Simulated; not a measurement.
```yaml
crystal:
  periodic: [false, false, false]
  atoms:
    - {symbol: Cu, position_ang: [0.749495, 0.141263, -1.405180]}
    - {symbol: Cu, position_ang: [-0.932055, -1.245260, -0.362632]}
    - {symbol: Cu, position_ang: [0.557759, 0.314778, 1.312617]}
    - {symbol: Cu, position_ang: [-1.228959, 1.330781, -0.211093]}
    - {symbol: S, position_ang: [2.228750, -0.743154, 0.017064]}
    - {symbol: S, position_ang: [-1.411688, 0.139624, -2.092471]}
    - {symbol: S, position_ang: [0.672661, -2.022793, 0.983960]}
    - {symbol: S, position_ang: [-0.635973, 2.084772, 1.757724]}
basis:
  gaussian: {orbitals: def2-TZVPD, initial_orbitals: start.molden}
total_charge: -1
magnetization: {spin_polarized: true, initial_magnetization: 1}
hamiltonian: {xc: pbe0, dispersion: d4}
scf: {omitted_lower_state_checks: [starts]}
output: {orbitals: {seedname: orbitals}}
```

The file start.molden holds the orbitals of an earlier run on this structure, at another level or in another basis.

```sh
$ dft run in.yaml --threads 4 --pin off --events-out ev --progress --plain --max-ram 4787MiB
```

(1) Does this run fit into the memory that it is given?

## Answers

(1) No. It has 376 basis functions, and the program plans for 7 GiB where 5 GiB are given.

Time and hardware: the PBE0-D4/def2-TZVPD single point behind this (8 atoms in its input) lasted 7 s of wall time on 4 threads of Arm Neoverse V2. The host was shared, and the program was a development build.
